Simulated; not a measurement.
Values are calculated unless marked as measured or tabulated.
Species: the fermium ion Fm82+. Configuration: [Ar] (the NIST ground configuration). Level of theory: scalar-relativistic Kohn-Sham, LB94 model potential, spin-polarised, spherical densities, finite nucleus; Fermi nuclear charge, rms radius 5.89 fm (estimated from 0.836 A^(1/3) + 0.57 fm) (a radial shooting solver on a logarithmic mesh with Libxc functionals).

Unscreened Slater integrals over Kohn-Sham orbitals (eV). They are taken over the spin-up orbitals.

integral,value
"F0(3p,3p)",192.28
"F2(3p,3p)",95.278
"F0(3p,3s)",194.65
"G1(3p,3s)",126.49
"F0(3p,2p)",255.25
"F2(3p,2p)",66.037
"G0(3p,2p)",26.971
"G2(3p,2p)",29.794
"F0(3p,2s)",251.66
"G1(3p,2s)",21.842
"F0(3s,3s)",197.61
"F0(3s,2p)",257.27
"G1(3s,2p)",27.786
"F0(3s,2s)",255.60
"G0(3s,2s)",22.703
"F0(2p,2p)",521.61
"F2(2p,2p)",244.16
"F0(2p,2s)",503.82
"G1(2p,2s)",296.12
"F0(2s,2s)",495.05

Run time: the calculation behind this took 0.15 s on one thread (processor not recorded).
